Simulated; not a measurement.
# Ligand exchange: C3H9ClSi + GaH2Cl → C3H10Si + GaHCl2

Species: C3H9ClSi `CC(C)[SiH2]Cl`, singlet; GaH2Cl `[Cl][GaH2]`, singlet; C3H10Si `CC(C)[SiH3]`, singlet; GaHCl2 `[Cl][GaH][Cl]`, singlet. The partners trade Cl for H: Si–Cl and Ga–H bonds give way to Si–H and Ga–Cl.

Shapes, held fixed at every level: PBE0-D4/def2-TZVP. Flexible molecules stand in one conformer, not always the lowest. Programs: an electronic-structure code. The zero-point and thermal change to 298 K, harmonic and unscaled (PBE0-D4/def2-TZVP), is +1.5 kJ/mol.

Q: Estimate ΔH(298 K) of this reaction.

A: The highest level, CCSD(T)/def2-TZVPP, gives ΔH(298 K) = -19.0 kJ/mol; the levels span -31.2 to -14.8. The column of differences is taken from that level and isn't an error. No measured value is set beside it here. Relativity is left out for Ga. Outer-core shells of Ga are correlated in most correlated rows, in sets that cover them unevenly.

```csv
level,kind,ΔH(298 K) (kJ/mol),less CCSD(T)/def2-TZVPP
r2SCAN-D4/def2-TZVPP,meta-GGA,-16.2,+2.8
B3LYP-D4/def2-TZVPP,global hybrid,-16.0,+3.0
r2SCAN0-D4/def2-TZVPP,global hybrid,-16.4,+2.6
wB97X-V/def2-TZVPP,range-separated hybrid,-14.8,+4.2
MP2/def2-SVP,perturbation theory,-29.3,-10.3
CCSD(T)/def2-SVP,coupled cluster or CI,-31.2,-12.2
CCSD/def2-TZVPP,coupled cluster or CI,-19.2,-0.2
CCSD(T)/def2-TZVPP,coupled cluster or CI,-19.0,0.0
```

Cost: 28 timed runs behind this (inputs of 4 to 14 atoms) needed 0.35 s to 8.4 min of wall time each (median 6 s), on 2 to 4 threads of AMD EPYC 7B13 or Arm Neoverse V2 (where recorded). Of these: CCSD(T)/def2-SVP single point (4 runs), 0.35 to 6.5 s each; PBE0-D4/def2-TZVP vibrational analysis (4 runs), 6 s to 3.6 min each. This isn't a like-for-like benchmark. Some hosts were shared with other jobs. The program was a development build.
